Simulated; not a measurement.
A set of 12 reactions (substitution), with CCSD(T)/CBS values in kJ/mol:

| reaction | ΔE |
| --- | --- |
| `BCB(O)F` + HI → `BCI` + `OBF` | 26.7 |
| `[SiH3]O[CH]([SiH3])[InH2]` + H₂S → `[SiH3]OC([SiH3])S` + `[InH3]` | 29.6 |
| `CC(C)(C)[O][Zn][F]` + `COB(N)O` → `COB(N)OC` + `CC(C)[O][Zn][F]` | 73.9 |
| `CC(C)(C)S` + H–F → `CC(C)(F)S` + CH₄ | 33.6 |
| `N#CCCC#N` + CH₃OH → `COCCC#N` + `C#N` | 56.2 |
| `C/C=C/CCl` + `NB(F)S` → `CNB(F)S` + `C=CCCl` | 45.0 |
| `CC(C)C(=O)C(C)(C)C` + NH₃ → `CC(C)C(N)=O` + `CC(C)C` | -34.5 |
| `CBC=S` + `C=C(O)O` → `C=C(O)OC=S` + `BC` | 64.0 |
| `BC(B)[SiH3]` + H–F → `BC(F)[SiH3]` + BH₃ | 164.7 |
| `NC(F)(F)S` + `C=N` → `C=NC(N)(F)F` + H₂S | -42.7 |
| `C=C(N)OC` + `F[Si](F)(F)S` → `CS[Si](F)(F)F` + `C=C(N)O` | -31.1 |
| `C=C(N)NC` + `[OH][Ga]([OH])[Br]` → `C[O][Ga]([OH])[Br]` + `C=C(N)N` | 25.5 |

Gas-phase electronic energies from the program, PBE0-D4/def2-TZVP geometries. CCSD(T)/CBS adds triple-zeta CCSD(T) − MP2 to the extrapolated MP2 energy (def2 sets, frozen cores). This one scheme is used for every species. Functionals use def2-TZVPP. B3LYP here is the variant with VWN-RPA as its local correlation; programs differ in this. Elements past krypton have def2 core potentials. For Br, Ga, I, In outer-core shells are correlated without core-valence functions, which leaves a few kJ/mol of doubt a bond. Scalar relativity is left out up to krypton. Each species was taken in one conformer, which may not be the lowest. Close contacts that the SMILES don't draw, and that count in the energies: I···B 2.50 Å in `BCI`.

(1) Give the mean, mean absolute and largest difference (level minus CCSD(T)/CBS, kJ/mol) for: PBE-D4, PBE0-D4, B3LYP-D4, ωB97X-V, B2PLYP, PBE, r2SCAN, MP2/def2-TZVPP, SCS-MP2/def2-TZVPP, CCSD/def2-TZVPP, CCSD(T)/def2-TZVPP, SCS-MP2/def2-QZVPP, HF/CBS(def2), MP2/CBS(def2). (Best estimate.)

The largest T1 diagnostic in the set is 0.019, for `CBC=S` (customary mark 0.02).

CCSD(T)/CBS is a level of theory with its own doubt, and the functionals carry their triple-zeta basis error, so these figures describe this set and don't rank the functionals.

Results:

(1) The program gave:
| level | mean | mean absolute | largest |
| --- | --- | --- | --- |
| PBE-D4 | -5.4 | 7.4 | -19.7 |
| PBE0-D4 | -3.9 | 6.6 | -18.3 |
| B3LYP-D4 | -8.2 | 9.9 | -23.5 |
| ωB97X-V | -6.8 | 9.7 | -21.4 |
| B2PLYP | -7.0 | 8.6 | -21.9 |
| PBE | -7.5 | 10.1 | -32.2 |
| r2SCAN | -6.0 | 8.8 | -24.1 |
| MP2/def2-TZVPP | 2.1 | 4.2 | 10.7 |
| SCS-MP2/def2-TZVPP | -2.4 | 3.0 | -8.7 |
| CCSD/def2-TZVPP | -2.5 | 5.1 | 11.2 |
| CCSD(T)/def2-TZVPP | -1.5 | 3.1 | -6.7 |
| SCS-MP2/def2-QZVPP | -1.4 | 2.3 | -6.0 |
| HF/CBS(def2) | -14.1 | 19.6 | -43.4 |
| MP2/CBS(def2) | 3.6 | 5.6 | 15.4 |

Wall times of runs on species here (2 to 25 atoms): PBE0-D4/def2-TZVPP single point (46 runs), 0.15 to 11 s each on 2 to 8 threads, plus one NVIDIA H100 GPU for 5 of the runs; wB97X-V/def2-TZVPP single point (46 runs), 0.4 to 21 s each on 2 to 8 threads, plus one NVIDIA H100 GPU for 5 of the runs; MP2/def2-QZVPP single point (31 runs), 4.3 to 52 s each on 2 to 8 threads, plus one NVIDIA H100 GPU for 4 of the runs; PBE0-D4/def2-TZVP vibrational analysis (36 runs), 1.2 s to 9.2 min each on 2 to 8 threads, plus one NVIDIA H100 GPU for 4 of the runs. They ran on various AMD EPYC, Arm Neoverse and Intel Xeon processors (where recorded). Some hosts and some GPUs were shared, so the times are rough. The program was a development build.
